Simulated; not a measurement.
Program: an electronic-structure code.

The input (input.yaml):

```yaml
crystal:
  lattice:
    - [6.36, 0.0, 0.0]
    - [-3.18, 5.507922, 0.0]
    - [0.0, 0.0, 14.15]
  atoms:
    - { symbol: W, position: [0.01240798, 0.03978661, 0.16742964] }
    - { symbol: S, position: [0.34588728, 0.20735026, 0.27633157] }
    - { symbol: S, position: [0.34545398, 0.20724688, 0.05842491] }
    - { symbol: W, position: [0.01286333, 0.5418164, 0.16732854] }
    - { symbol: S, position: [0.34529273, 0.70706147, 0.27641341] }
    - { symbol: S, position: [0.34557466, 0.7071265, 0.05818493] }
    - { symbol: W, position: [0.51139341, 0.03981956, 0.16717284] }
    - { symbol: S, position: [0.84557954, 0.20748353, 0.27555782] }
    - { symbol: S, position: [0.84580414, 0.20730164, 0.05876427] }
    - { symbol: W, position: [0.51245371, 0.54094937, 0.1672963] }
    - { symbol: S, position: [0.84563312, 0.7067687, 0.27649272] }
    - { symbol: S, position: [0.84562891, 0.70736739, 0.05825775] }
    - { symbol: O, position: [-0.00636342, 0.53336033, 0.44382591], spin: 0.39 }
    - { symbol: O, position: [-0.15465405, 0.32534929, 0.48325781], spin: 0.14 }
    - { symbol: H, position: [-0.20564341, 0.20377198, 0.42992597] }
magnetization:
  spin_polarized: true
basis:
  ecutwfc: 420.0
kpoints:
  mp_grid: { grid: [3, 3, 1] }
hamiltonian:
  xc: lda
scf:
  occupations: { method: gaussian, width: 0.05 }
  lower_state_search: "off"
  max_iter: 98
neb:
  images: 3
  f_tol: 0.05
  max_iterations: 8
  order_check: false
  spring: 50.0
  optimiser: fire
  final_atoms:
    - { symbol: W, position_ang: [0.01286331, 0.04181636, 0.16732854] }
    - { symbol: S, position_ang: [0.34529271, 0.20706143, 0.27641341] }
    - { symbol: S, position_ang: [0.34557464, 0.20712646, 0.05818493] }
    - { symbol: W, position_ang: [0.01240796, 0.53978657, 0.16742964] }
    - { symbol: S, position_ang: [0.34588726, 0.70735022, 0.27633157] }
    - { symbol: S, position_ang: [0.34545396, 0.70724684, 0.05842491] }
    - { symbol: W, position_ang: [0.51245369, 0.04094933, 0.1672963] }
    - { symbol: S, position_ang: [0.8456331, 0.20676866, 0.27649272] }
    - { symbol: S, position_ang: [0.84562889, 0.20736735, 0.05825775] }
    - { symbol: W, position_ang: [0.51139339, 0.53981952, 0.16717284] }
    - { symbol: S, position_ang: [0.84557952, 0.70748349, 0.27555782] }
    - { symbol: S, position_ang: [0.84580412, 0.7073016, 0.05876427] }
    - { symbol: O, position_ang: [-0.00636344, 1.03336029, 0.44382591] }
    - { symbol: O, position_ang: [-0.15465407, 0.82534925, 0.48325781] }
    - { symbol: H, position_ang: [-0.20564343, 0.70377194, 0.42992597] }
```

Command:

```bash
$ dft run input.yaml --threads 4 --pin off --max-ram 10240MiB --backend cpu --events-out ev --progress --plain --runs-dir out
```

**Question.** What happens when this is run?

**Answer.** The input was rejected before any iteration.

```
Error: 15 input errors — fix all and re-run
  1. invalid value for `neb.final_atoms`: atom 0 takes position alone, and under basis.gaussian position_ang alone
  2. invalid value for `neb.final_atoms`: atom 1 takes position alone, and under basis.gaussian position_ang alone
  3. invalid value for `neb.final_atoms`: atom 2 takes position alone, and under basis.gaussian position_ang alone
  4. invalid value for `neb.final_atoms`: atom 3 takes position alone, and under basis.gaussian position_ang alone
  5. invalid value for `neb.final_atoms`: atom 4 takes position alone, and under basis.gaussian position_ang alone
  6. invalid value for `neb.final_atoms`: atom 5 takes position alone, and under basis.gaussian position_ang alone
  7. invalid value for `neb.final_atoms`: atom 6 takes position alone, and under basis.gaussian position_ang alone
[...]
 13. invalid value for `neb.final_atoms`: atom 12 takes position alone, and under basis.gaussian position_ang alone
 14. invalid value for `neb.final_atoms`: atom 13 takes position alone, and under basis.gaussian position_ang alone
 15. invalid value for `neb.final_atoms`: atom 14 takes position alone, and under basis.gaussian position_ang alone
```

Run time: the LDA path search behind this (15 atoms in its input) lasted 0.02 s of wall time on 4 threads of Intel Xeon Platinum 8488C (Sapphire Rapids). The host was shared with other jobs. The program was a development build.
